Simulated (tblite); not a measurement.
Compound: C5H8NO2 (doublet state).
Z-matrix (Å and degrees, GFN2-xTB geometry), rows numbered from 1:
```
C 
O   1  1.4100
C   2  1.3774  1  114.11
C   3  1.4854  2  118.42  1   163.40
C   4  1.5081  3   61.47  2  -108.50
C   5  1.4774  3  116.72  4   109.94
N   6  1.3042  5  117.86  3   143.66
O   6  1.2450  5  123.77  3   -36.08
H   1  1.0879  2  106.49  3   178.00
H   1  1.0957  2  111.08  3    58.57
H   1  1.0952  2  111.07  3   -62.62
H   3  1.0894  2  115.09  1   -48.34
H   4  1.0790  3  117.55  5  -108.12
H   4  1.0782  3  117.47  5   107.25
H   5  1.0808  3  118.17  4  -107.59
H   7  1.0135  6  115.83  5   179.84
```

Computed with GFN2-xTB (tblite): harmonic, unscaled wavenumbers at the GFN2-xTB geometry, gas phase. Against measured fundamentals such values can be off by several per cent, at times by over 20. One conformer, not necessarily the lowest. Open shells enter through the occupations alone, without spin polarisation, and single modes of such species can be off by tens of per cent.

Harmonic wavenumbers (cm⁻¹): 52.1, 86.6, 115.6, 152.6, 187.0, 288.2, 334.5, 405.6, 463.5, 518.9, 578.5, 648.7, 811.2, 833.5, 898.0, 941.6, 1007.3, 1014.7, 1040.0, 1054.7, 1061.6, 1086.7, 1120.5, 1123.8, 1193.1, 1216.0, 1267.1, 1356.4, 1399.8, 1417.6, 1436.8, 1457.5, 1472.9, 1488.4, 2923.0, 2940.8, 2966.4, 3035.0, 3083.2, 3096.0, 3123.1, 3398.7.

A = 3892, B = 1254, C = 1127 MHz; mass 114.056 u (most abundant isotopes); point group C1, symmetry number 1; spin multiplicity 2.

**Question.** Zero-point energy?

**Answer.** ½Σν̃ = 27049 cm⁻¹ = 77.34 kcal/mol.

**Question.** Entropy at 200 K, 1 bar (ideal gas, RRHO, classical rotation)?

**Answer.** Translation 38.15, rotation 27.27, vibration 15.73, spin (R ln 2) 1.38: S = 82.5 cal/(mol K).

**Question.** And Cp and H(200 K) − H(0)?

**Answer.** Cp = 24.60 cal/(mol K), of which vibrations give 16.65 (their classical limit is 42 R = 83.5); H(200 K) − H(0) = 3.31 kcal/mol without the zero-point energy, 1.72 from vibrations.

**Question.** Which modes carry the vibrational entropy at 200 K?

**Answer.** 52.1 cm⁻¹: 3.95; 86.6 cm⁻¹: 2.96; 115.6 cm⁻¹: 2.41; 152.6 cm⁻¹: 1.90; 187.0 cm⁻¹: 1.54; 288.2 cm⁻¹: 0.86 cal/(mol K); the other 36 give 2.12 together.

**Question.** Blend soft modes into free rotors: weight 1/[1 + (100 cm⁻¹/ν̃)⁴] for the oscillator and the rest for a rotor with moment μB/(μ + B), μ = h/(8π²ν), B = 10⁻⁴⁴ kg m². What vibrational entropy results?

**Answer.** 14.75 cal/(mol K) in place of 15.73, which changes −T·S at 200 K by +0.20 kcal/mol.

Hindered rotation and anharmonicity are outside this model. Other conformers, if any are populated, would add a mixing term that is left out. The structure is chiral; the term R ln 2 for an equal mix with its mirror image is left out.

Time and hardware: the GFN2-xTB harmonic vibrations run behind this (16 atoms in its input) took 0.52 s of wall time on one thread of Arm Neoverse V1, with a peak memory of 0.18 GiB. The host was shared with other jobs.
